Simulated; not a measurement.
The same group exchange along the group O, S, Te.

Calculated with an electronic-structure code (gas phase, PBE0-D4/def2-TZVP geometries, no zero-point term in ΔE). CCSD(T)/CBS is the MP2 limit (def2-TZVPP, def2-QZVPP) plus CCSD(T) − MP2 in def2-TZVPP, frozen cores. def2 core potentials past Kr. For I, Te outer-core shells are correlated without core-valence functions, which leaves a few kJ/mol of doubt a bond. Each species was taken in one conformer, which may not be the lowest.

(1) Order these by ΔE at CCSD(T)/CBS, lowest first. (Best estimate.)
A. `C[CH2][AlH][SH]` + `C=CCI` → `C[CH2][AlH][I]` + `C=CCS`
B. `C[CH2][AlH][TeH]` + `C=CCI` → `C[CH2][AlH][I]` + `C=CC[TeH]`
C. `C[CH2][AlH][OH]` + `C=CCI` → `C[CH2][AlH][I]` + `C=CCO`

Largest T1 diagnostic: 0.011, for `C[CH2][AlH][OH]`.

## Answers

(1) B (-40.4 kJ/mol), A (-25.6 kJ/mol), C (+26.0 kJ/mol).

Wall times of runs on species here: PBE0-D4/def2-TZVP vibrational analysis (5 runs), 60 s to 6.4 min each. They ran on 2 to 4 threads of Arm Neoverse V1 (where recorded). Some shared hosts; development build.
